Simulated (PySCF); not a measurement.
Constitutional and geometric isomers with formula CH3BN2. Gas-phase values, no solvent. One relaxed conformer stands for each flexible species; it need not be the lowest. Strings in code marks are SMILES.

The S1 excitation (TDA) from two functionals at the same geometries (r2SCAN-D4/def2-TZVP), both in PySCF: PBE-D3(BJ)/def2-TZVP and r2SCAN-D4/def2-TZVP. Excitations are Tamm–Dancoff values on a coarser integration grid. The basis has no diffuse functions, so Rydberg states are missing or too high.

| species | PBE-D3(BJ)/def2-TZVP (eV) | r2SCAN-D4/def2-TZVP (eV) |
|---|---|---|
| `[H]/N=C\B=N` | 4.17 | 4.52 |
| `B=N/C=N\[H]` | 4.68 | 5.14 |
| `N#CNB` | 5.95 | 6.34 |
| `N=C=BN` | 1.56 | 1.73 |
| `NBC#N` | 5.79 | 6.22 |
| `BN=C=N` | 4.41 | 4.90 |

Over these rows, drawn at random from the members with no instability flagged (it was tested for open shells, ions and some series alone), PBE minus r2SCAN-D4: mean -0.38 eV, from -0.50 eV to -0.17 eV.
